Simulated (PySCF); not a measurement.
Values are calculated unless marked as measured or tabulated.
## CH6FGeOSi

The system: CH6FGeOSi, a small molecule (built as: C site whose three back bonds go to OSiH3, GeH3, F); neutral, doublet. The structure, one conformer, was relaxed in the gas phase by PBE0-D3(BJ)/def2-SVP. No frequency run checks that it is a minimum.

SMILES: F[C]([GeH3])O[SiH3]

Coordinates in Å:
```
C1     -0.466   -0.405   -0.222
O2      0.287    0.110    0.753
Si3    -0.020    1.552    1.598
Ge4     0.312   -1.654   -1.496
F5     -1.351    0.493   -0.719
H6      0.133    2.730    0.699
H7      1.016    1.570    2.661
H8     -1.388    1.525    2.187
H9     -0.843   -2.288   -2.283
H10     1.076   -2.713   -0.690
H11     1.276   -0.947   -2.476
```

EPR values by unrestricted B3LYP, IGLO-III on C F O Si, def2-TZVP-core on Ge, pcH-1 on H (-core: s and p functions uncontracted, three tight s functions added).

Problem. Predict g and the largest hyperfine couplings. Where does the spin sit?

Solution. g = 2.0009, 2.0036, 2.0044. The spin sits on C1 (84 %, bonded to 1 F + 1 Ge + 1 O) by Mulliken populations.
```tsv
atom	isotope	isotropic (MHz)	dipolar, principal values (MHz)
F5	19F	160.1	-189.3, -168.6, 357.9
C1	13C	235.6	-72.7, -71.4, 144.1
H11	1H	89.8	-2.4, -2.0, 4.4
O2	17O	-17.4	-46.2, 22.0, 24.1
Ge4	73Ge	-18.6	-3.8, 0.8, 3.0
H6	1H	10.8	-1.9, -1.7, 3.6
```

Problem. How do the isotropic couplings move with BHandHLYP?

Solution. F5 160.1 to 209.9 MHz, C1 235.6 to 274.1 MHz, H11 89.8 to 86.1 MHz, O2 -17.4 to -25.3 MHz.

Hyperfine couplings lack scalar relativity, which matters from Cu on.

The 2 runs behind this took 5 min in all, one thread each of Arm Neoverse V1 on a shared host, launched as `OMP_NUM_THREADS=1 python cluster_run.py task.json out`.
